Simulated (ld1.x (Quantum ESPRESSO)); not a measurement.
## BLYP PAW dataset for Ni, scalar-relativistic all-electron reference.

ld1.x (Quantum ESPRESSO) 7.5 was run on this input:

```
&input
   title='Ni', zed=28., rel=1, dft='BLYP', iswitch=3,
   config='[Ar] 3d7 4s0 4p0',
   nld=3, rlderiv=2.35, eminld=-5.0, emaxld=5.0, deld=0.02
 /
 &inputp
   pseudotype=3, lpaw=.true., tm=.true., lloc=-1, rcloc=1.55,
   nlcc=.true., rcore=0.75,
   which_augfun='GAUSS', rmatch_augfun=0.80,
   file_pseudopw='Ni.UPF', file_wfcaegen='ae.wfc', file_wfcncgen='nc.wfc', file_beta='beta', file_chi='chi', file_wfcusgen='us.wfc'
 /
6
4S  1  0   0.00   0.00  1.45  1.85  0.0
4S  1  0   0.00  -1.75  1.45  1.85  0.0
4P  2  1   0.00   0.00  1.70  2.15  0.0
4P  2  1   0.00   0.75  1.70  2.15  0.0
3D  3  2   7.00   0.00  0.95  1.10  0.0
3D  3  2   0.00  -0.75  0.95  1.10  0.0
 &test
   configts(1)='3d7 4s0 4p0'
 /
```

Command:

```bash
ld1.x < Ni.in > Ni.out
```

Output (shortened: banner, matrices, multipoles, cross overlaps and the repeated all-electron block are left out):

```
[... start of the log left out ...]
     normalization and overlap integrals

     s(1S/1S) =  1.000000  <r> =   0.0541  <r2> =    0.0039  r(max) =   0.0353
     s(2S/2S) =  1.000000  <r> =   0.2450  <r2> =    0.0708  r(max) =   0.2055
     s(2P/2P) =  1.000000  <r> =   0.2153  <r2> =    0.0569  r(max) =   0.1641
     s(3S/3S) =  1.000000  <r> =   0.7354  <r2> =    0.6239  r(max) =   0.6410
     s(3P/3P) =  1.000000  <r> =   0.7692  <r2> =    0.6964  r(max) =   0.6410
     s(3D/3D) =  1.000000  <r> =   0.8982  <r2> =    1.0254  r(max) =   0.6174
     s(4S/4S) =  1.000000  <r> =   2.1326  <r2> =    5.1298  r(max) =   1.9018
     s(4P/4P) =  1.000000  <r> =   2.4531  <r2> =    6.8073  r(max) =   2.1821

     ------------------------ End of All-electron run ------------------------

     --------------------- Generating PAW atomic setup --------------------

      Generating local potential from pseudized AE potential:
      Matching radius rcloc =   1.5500

      Local pseudo, rcloc= 1.557 Estimated cut-off energy=     9.45 Ry

      Computing core charge for nlcc:

       r > 0.75 : true rho core
       r < 0.75 : rho core = a sin(br)/r    a=  20.88  b=   3.10

      Integrated core pseudo-charge :   8.76
      Wfc-us  4S rcutus= 1.855  Estimated cut-off energy=    12.80 Ry
      Wfc-us  4S rcutus= 1.855  Estimated cut-off energy=    13.86 Ry
      l=   0 integral=    0.000013198 r(ikk)     2.101802878

 %%%%%%%%%%%%%%%%%%%%%%%%%%%%%%%%%%%%%%%%%%%%%%%%%%%%%%%%%%%%%%%%%%%%%%%%%%%%%%
     Error in routine compute_chi (1):
     chi too large beyond r_c
 %%%%%%%%%%%%%%%%%%%%%%%%%%%%%%%%%%%%%%%%%%%%%%%%%%%%%%%%%%%%%%%%%%%%%%%%%%%%%%

     stopping ...
```

The run stopped because the function χ = (ε − T − V_loc)φ does not vanish beyond the cutoff radius.

The run took about 0.1 s on one core of a shared server CPU.
